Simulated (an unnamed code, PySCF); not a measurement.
Reaction R1 + R2 → P1, each structure at its B3LYP-D3(BJ)/def2-TZVP stationary point, reached from a drawn start (curvature not checked).
P1, C6H10 (SMILES C=C.C=CC=C) (charge 0, multiplicity 1):
```xyz
16

C     -1.364     0.456    -1.108
C     -0.650     1.497    -0.682
C      0.810     1.544    -0.582
C      1.663     0.911    -1.386
C     -0.827    -1.676     1.869
C      0.423    -1.754     1.436
H     -0.896    -0.479    -1.391
H     -2.443     0.502    -1.168
H     -1.174     2.389    -0.351
H      1.210     2.171     0.210
H      1.320     0.316    -2.224
H      2.733     0.979    -1.237
H     -1.235    -2.398     2.567
H     -1.488    -0.884     1.540
H      1.089    -2.545     1.763
H      0.829    -1.029     0.742
```
R1, C4H6 (SMILES C=CC=C) (charge 0, multiplicity 1, Z-matrix in Å and degrees):
```
C
C 1 1.3340
H 2 1.0816 1 121.76
H 2 1.0839 3 116.95 1 179.99
H 1 1.0866 2 119.49 3 -0.01
C 1 1.4517 5 116.30 2 179.99
C 6 1.3340 1 124.21 5 0.01
H 7 1.0816 6 121.76 1 -180.00
H 7 1.0839 8 116.95 6 -179.99
H 6 1.0866 7 119.49 8 0.01
```
R2, C2H4 (SMILES C=C) (charge 0, multiplicity 1):
```xyz
6

C     -0.66113    -0.03925    -0.00467
C      0.66113     0.03925     0.00467
H     -1.28478     0.83545     0.13534
H     -1.17489    -0.98147    -0.15270
H      1.28478    -0.83545    -0.13534
H      1.17489     0.98147     0.15270
```

P less R. No zero-point or thermal terms. One arrangement of each flexible species, with no search for the lowest. No counterpoise correction.

Programs: unnamed code; PySCF for the D3/D4 terms. No computed number here is a measurement.

**Question.** One of these levels gives 65.4 meV for the reaction energy. Which one is it?
(A) r2SCAN-D4/def2-TZVPPD
(B) BLYP-D3(BJ)/def2-TZVPPD
(C) SVWN5/def2-TZVPPD
(D) revPBE/def2-TZVPPD

**Answer.** B, BLYP-D3(BJ)/def2-TZVPPD. The others give 33.3 (SVWN5/def2-TZVPPD), 201.6 (revPBE/def2-TZVPPD), 81.2 (r2SCAN-D4/def2-TZVPPD)
